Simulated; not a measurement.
The numbers below are computed, except where a source is named.
Species: Sc. Configuration: [Ar] 3d1 4s2 (the NIST ground configuration). Level of theory: scalar-relativistic Kohn-Sham, PBEsol, spin-polarised, spherical densities, point nucleus; open shells are filled with parallel spins first (a radial shooting solver on a logarithmic mesh with Libxc functionals).

Normalised radial functions P(r) = r R(r), r in bohr:

r,3s up,4s up,4s down
0.004726,0.0886,0.0247,0.0237
0.007107,0.1259,0.0351,0.0336
0.01069,0.1741,0.0486,0.0465
0.01607,0.2304,0.0643,0.0615
0.02417,0.2844,0.0794,0.0759
0.03635,0.3110,0.0867,0.0830
0.05466,0.2665,0.0741,0.0709
0.08219,0.1006,0.0275,0.0263
0.1236,-0.1943,-0.0550,-0.0527
0.1844,-0.4898,-0.1366,-0.1307
0.2773,-0.5155,-0.1392,-0.1332
0.417,-0.0309,0.0046,0.0045
0.6271,0.7264,0.2098,0.2008
0.943,1.0732,0.2291,0.2198
1.418,0.7348,-0.0628,-0.0584
2.133,0.2468,-0.4366,-0.4187
3.207,0.0357,-0.5752,-0.5671
4.823,0.0016,-0.3951,-0.4065
7.252,0.0000,-0.1360,-0.1478
10.91,0.0000,-0.0203,-0.0240

3s up: eigenvalue -55.181 eV, 2 radial nodes at r = 0.0961, 0.424 bohr, <r> = 1.08 bohr, 90 % of the charge inside 1.61 bohr. 4s up: eigenvalue -4.316 eV, 3 radial nodes at r = 0.0958, 0.413, 1.33 bohr, <r> = 3.67 bohr, 90 % of the charge inside 5.50 bohr. 4s down: eigenvalue -4.024 eV, 3 radial nodes at r = 0.0958, 0.413, 1.33 bohr, <r> = 3.77 bohr, 90 % of the charge inside 5.66 bohr.

Run time: the run behind this took 0.2 s on one thread (processor not recorded).
